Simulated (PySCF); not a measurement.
BeF$_{2}$, triplet, geometry from GFN2-xTB (such geometries of metal compounds can be far from the true shape) (a higher spin typed on purpose: for a closed-shell molecule this is an excited state). Base run: B3LYP/6-31G in PySCF.

Geometry (Å):
```xyz
3

Be    -0.3393     0.4116    -0.7855
F      1.0358    -0.1088    -0.2494
F     -0.8850    -0.0741     0.5985
```
Charge 0, spin multiplicity 3.
Orbitals are unrestricted.
All else is at PySCF's defaults.
Base energy -214.33201 Eh.

Each row names what was changed in the base input (with any setting that the change needs).

```csv
change,ΔE vs base (kcal/mol),<S^2>,SCF cycles,dipole (D)
base,0.000,2.004,9,0.29
charge = 0; multiplicity = 1,(withheld),(withheld),9,(withheld)
charge = 0; multiplicity = 7; reference = restricted open-shell,591.3,12.000,11,8.01
charge = 0; multiplicity = 5; reference = restricted open-shell,246.1,6.000,11,3.74
charge = 2; multiplicity = 3,(withheld),(withheld),11,-
charge = 0; multiplicity = 7,588.9,12.005,10,8.02
charge = 1; multiplicity = 2,(withheld),(withheld),10,-
charge = 1; multiplicity = 2; reference = restricted open-shell,198.9,0.750,8,-
charge = 2; multiplicity = 3; reference = restricted open-shell,724.8,2.000,10,-
reference = restricted open-shell,1.17,2.000,8,0.29
charge = 0; multiplicity = 5,243.6,6.006,11,3.75
charge = 1; multiplicity = 4,362.8,3.760,11,-
charge = -1; multiplicity = 2,-98.5,0.751,10,-
```

**Question.** What belongs in the gaps?

**Answer.** 
- charge = 0; multiplicity = 1, ΔE vs base (kcal/mol): -61.33
- charge = 0; multiplicity = 1, <S^2>: 0.000
- charge = 0; multiplicity = 1, dipole (D): 5.73
- charge = 2; multiplicity = 3, ΔE vs base (kcal/mol): 721.4
- charge = 2; multiplicity = 3, <S^2>: 2.014
- charge = 1; multiplicity = 2, ΔE vs base (kcal/mol): 197.5
- charge = 1; multiplicity = 2, <S^2>: 0.756

Open shells are given as the SCF converged; they aren't shown to be the lowest states, and a large step between rows can be another state.

All states are at the same geometry, so the differences are vertical. Another spin state of an ion may lie lower. Anions depend strongly on diffuse functions, and one that lies above the neutral species isn't bound at this level. A row whose <S^2> is well above S(S+1) is a mixture of spin states.
